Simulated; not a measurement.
Question: These are the eigenvalues of the occupied orbitals of an atom or ion with whole-number occupations (Ry). Calculated with a radial shooting solver on a logarithmic mesh with Libxc functionals: scalar-relativistic Kohn-Sham, Wu-Cohen GGA, spin-polarised, spherical densities, point nucleus.

| orbital | eigenvalue |
|---|---|
| 1s down | -12242.16 |
| 1s up | -12242.16 |
| 2s up | -2429.109 |
| 2s down | -2429.105 |
| 2p up | -1884.513 |
| 2p down | -1884.509 |
| 3s up | -642.3058 |
| 3s down | -642.3046 |
| 3p up | -495.9559 |
| 3p down | -495.9547 |
| 3d up | -398.3558 |
| 3d down | -398.3533 |
| 4s up | -179.3729 |
| 4s down | -179.3697 |
| 4p up | -131.9998 |
| 4p down | -131.9969 |
| 4d up | -94.81096 |
| 4d down | -94.80753 |
| 4f up | -58.69830 |
| 4f down | -58.69513 |
| 5s up | -45.80357 |
| 5s down | -45.79598 |
| 5p up | -30.34560 |
| 5p down | -30.33896 |
| 5d up | -17.20741 |
| 5d down | -17.20043 |
| 6s up | -9.72690 |
| 6s down | -9.68425 |
| 6p up | -5.95118 |
| 6p down | -5.86652 |
| 5f up | -5.19061 |
| 5f down | -5.16868 |
| 6d up | -3.01226 |

Which element is it, and in what charge state? The configuration may be excited. Open shells, if any, are filled with parallel spins first.

Answer: Z = 106, seaborgium, charge +4: Sg4+ in [Rn] 5f14 6d2. The list shows which subshells hold electrons but not how many an open one holds; the 1s level, -6121.1 hartree, gives Z - s = 110.6 by -(Z - s)^2/2, which with screening and relativity narrows Z to a few neighbours, and the depths of the outer levels then fix element, charge and occupations together.

Time and hardware: the run behind this took 0.57 s of wall time on one thread (processor not recorded).
